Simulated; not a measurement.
Reactions of F3HSeSn, SMILES `[F][Sn]([F])([F])[SeH]`.

Isolated molecules relaxed with PBE0-D4/def2-TZVP; ΔE leaves out vibrations. CCSD(T)/CBS is the MP2 limit (def2-TZVPP, def2-QZVPP) plus CCSD(T) − MP2 in def2-TZVPP, frozen cores. This one scheme is used for every species. Functionals use def2-TZVPP. B3LYP here is the variant with VWN-RPA as its local correlation; programs differ in this. def2 core potentials past Kr. For Ge, Se, Sn outer-core shells are correlated without core-valence functions, which leaves a few kJ/mol of doubt a bond. Scalar relativity is left out up to krypton. One conformer a species, not always the lowest.

| reaction | CCSD(T)/CBS(def2) (kJ/mol) |
| --- | --- |
| `[F][Sn]([F])([F])[SeH]` + `O[SiH2][SiH3]` → `O[SiH]([SiH3])[SeH]` + `[F][SnH]([F])[F]` | 1 |
| `[F][Sn]([F])([F])[SeH]` + H₂S → `[F][Sn]([F])([F])[SH]` + H₂Se | 22 |
| `[F][Sn]([F])([F])[SeH]` + `C#CSC` → `CSC#C[SeH]` + `[F][SnH]([F])[F]` | 114 |
| `[F][Sn]([F])([F])[SeH]` + `[Cl][GeH2][Cl]` → `[Cl][GeH]([Cl])[SeH]` + `[F][SnH]([F])[F]` | ? |
| `[F][Sn]([F])([F])[SeH]` + `CC[SiH3]` → `CC[SiH2][SeH]` + `[F][SnH]([F])[F]` | ? |
| `[F][Sn]([F])([F])[SeH]` + `C1CO1` → `[SeH]C1CO1` + `[F][SnH]([F])[F]` | 124 |

Fill in the missing values. (Estimate.)

Computed: `[F][Sn]([F])([F])[SeH]` + `[Cl][GeH2][Cl]` → `[Cl][GeH]([Cl])[SeH]` + `[F][SnH]([F])[F]`: +18.2 kJ/mol; `[F][Sn]([F])([F])[SeH]` + `CC[SiH3]` → `CC[SiH2][SeH]` + `[F][SnH]([F])[F]`: +9.9 kJ/mol.

Largest T1 diagnostic: 0.015, for `[F][SnH]([F])[F]`.

Wall-clock times of runs on species here (3 to 12 atoms): PBE0-D4/def2-TZVPP single point (15 runs), 0.25 to 4 s each; MP2/def2-QZVPP single point (13 runs), 6 to 29 s each; PBE0-D4/def2-TZVP relaxation (15 runs), 0.6 to 45 s each; PBE0-D4/def2-TZVP vibrational analysis (13 runs), 2.9 s to 2.4 min each. They ran on 2 to 4 threads of various AMD EPYC and Arm Neoverse processors (where recorded). Some hosts were shared, and the program was a development build.
